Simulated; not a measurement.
Someone proposes this structure and relaxes it. C2H10Ge2 (intended: SMILES [CH3][GeH2][CH2][GeH3]), torsions set: C1-Ge2-C3-Ge4 = 180 deg, H5-C1-Ge2-C3 = 120 deg, Ge2-C3-Ge4-H12 = -60 deg.

```xyz
14

C     -1.4394    -0.5054     1.9675
Ge    -0.4688     0.5383     0.6445
C      0.4390    -0.6492    -0.6001
Ge     1.4072     0.4010    -1.9199
H     -1.0591    -0.2654     2.9813
H     -1.2943    -1.5861     1.7635
H     -2.5195    -0.2593     1.9111
H      0.5723     1.4399     1.3553
H     -1.4712     1.4236    -0.1385
H     -0.3111    -1.2837    -1.1151
H      1.1504    -1.2942    -0.0448
H      0.4136     1.2985    -2.7002
H      2.1315    -0.5519    -2.9046
H      2.4494     1.2940    -1.2000
```
Charge 0, spin multiplicity 1.

Method: PBE0/def2-TZVP, restricted as run.

After 21 energy evaluations the energy has fallen by 2.58 kcal/mol and the intended bonds are there. The end point (Cs): minimum. The set torsions now read -179, 60, -60°.

Final geometry:
```xyz
14

C     -1.4772    -0.5319     1.9879
Ge    -0.5860     0.5415     0.6174
C      0.5146    -0.5843    -0.5489
Ge     1.4804     0.3907    -1.9411
H     -0.7392    -1.0461     2.6054
H     -2.1240    -1.2783     1.5244
H     -2.0868     0.1030     2.6323
H      0.3114     1.6044     1.2866
H     -1.6395     1.2753    -0.2395
H     -0.1266    -1.3296    -1.0265
H      1.2407    -1.1230     0.0653
H      0.4889     1.1376    -2.8517
H      2.3095    -0.5766    -2.8078
H      2.4340     1.4174    -1.3038
```

Bonds are judged by distance (1.2 times the sum of covalent radii, 1.32 for bridging hydrogen, 1.5 where pieces are held stiffly; atoms across a flat four-ring of two O, N, S or halogen bridges, and doubly bridged s-block atoms, are not joined).
